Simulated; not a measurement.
The numbers below are computed, except where a source is named.
The nuclear charge of the plutonium ion Pu2+ is varied continuously with 92 electrons held in [Rn] 5f6. Code: a radial shooting solver on a logarithmic mesh with Libxc functionals. Model: scalar-relativistic Kohn-Sham, BLYP, spin-polarised, spherical densities, point nucleus; open shells are filled with parallel spins first (spin-orbit coupling, left out, can overturn this in heavy ions). By the Hellmann-Feynman theorem dE/dZ = E(electron-nucleus)/Z, the electronic potential at the nucleus. The scalar-relativistic energy here is not variational (the density holds large components alone), so the two differ by a part that grows with Z.

| Z | E (hartree) | E(electron-nucleus)/Z (hartree) | HOMO | e(HOMO) (eV) | <r> HOMO (bohr) |
|---|---|---|---|---|---|
| 93.5 | -29168.2645 | -792.446 | 5f | -9.836 | 1.472 |
| 94 | -29571.8513 | -799.750 | 5f | -16.067 | 1.370 |
| 94.5 | -29979.2309 | -807.093 | 5f | -23.036 | 1.295 |
| 95 | -30390.4271 | -814.480 | 5f | -30.616 | 1.234 |

The central difference of E at Z = 94 is -810.966 hartree, to compare with the third column; the second derivative is -15.2 hartree.

Timing: 4 timed runs behind this took 0.49 to 0.53 s of wall time each, on one thread (processor not recorded).
